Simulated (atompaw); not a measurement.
## Varying the PAW (atompaw) potential for C

Base potential:

atompaw 4.2.0.5 input, output lines left out:

```
C 6
LDA-PW scalarrelativistic loggrid 1500 logderivrange -3 5 201
2 2 0 0 0 0
2 0 1.5
2 1 2.5
0 0 0
c
v
v
2
2.35 2.15 1.95 1.55
y
0.45
n
y
0.05
n
y
-0.2
y
2.45
n
custom rrkj gramschmidtortho besselshape
3 1 troulliermartins
2.35
2.35
2.35
2.30
2.35
2.35
```

All-electron outer shells of the reference configuration (LDA (PW92), scalar-relativistic, ld1.x):

| shell | level (eV) | outermost node (bohr) | outermost maximum (bohr) |
| --- | --- | --- | --- |
| 1s | -271.24 | – | 0.18 |
| 2s | -13.87 | 0.38 | 1.22 |
| 2p | -5.62 | – | 1.19 |

Cutoffs, loose and tight: the cutoffs (Ry, on a coarse ladder) from which the occupation-weighted sum of valence levels, in a spherical-Bessel basis at the reference potential, stays within 10 and 1 mRy of its value at 400 Ry. They see the waves, projectors and local potential, not the compensation charge or the core. A dash means not determined.

```csv
change,outcome,"cutoff, loose","cutoff, tight",bound ghosts
base,generated,12 Ry,15 Ry,none
wave 2p channel at 0.05 Ry: rc 2.30 bohr becomes 2p channel at 0.52 Ry: rc 2.30 bohr,generated,12 Ry,15 Ry,none
core correction smooth core density matched at 2.26 bohr,generated,12 Ry,15 Ry,none
removed wave 3d channel at 2.45 Ry: rc 2.35 bohr,failed: atompaw: The overlap operator has at least one negative eigenvalue!,–,–,–
wave 2s (bound): rc 2.35 bohr becomes 2s (bound): rc 2.32 bohr,generated,12 Ry,15 Ry,none
"local potential troulliermartins scheme with l = 3 at 1 Ry, radius 1.70 bohr",generated,12 Ry,15 Ry,none
"waves 2s (bound); 2s channel at 0.45 Ry; 2p (bound); 2p channel at 0.05 Ry; 3d channel at -0.2 Ry; 3d channel at 2.45 Ry; augmentation besselshape compensation charge, radius 2.15 bohr; PAW radius 2.35 bohr; waves and projectors: bloechl",generated,15 Ry,25 Ry,none
"all radii scaled by about 1.11 (s 2.60, p 2.60, d 2.60 bohr); local potential troulliermartins scheme with l = 3 at 1 Ry, radius 2.16 bohr; augmentation besselshape compensation charge, radius 2.38 bohr; PAW radius 2.60 bohr; waves and projectors: custom rrkj gramschmidtortho; core correction smooth core density matched at 1.72 bohr",generated,10 Ry,12 Ry,none
reference 2s2 2p1.5,generated,10 Ry,15 Ry,none
wave 3d channel at -0.2 Ry: rc 2.35 bohr becomes 3d channel at -0.2 Ry: rc 2.06 bohr,generated,12 Ry,15 Ry,none
```

(1) What comes out with this change to the base: augmentation besselshape compensation charge, radius 2.15 bohr; PAW radius 2.35 bohr; waves and projectors: custom polynom2 7 10 vanderbiltortho?

Results:

(1) outcome: generated; cutoff, loose: 10 Ry; cutoff, tight: 21 Ry; bound ghosts: none.

Run times: 11 timed runs behind this (1 unconverged or failed) lasted 0.82 to 2 s of wall time each (median 1.9 s), on one thread (processor not recorded).
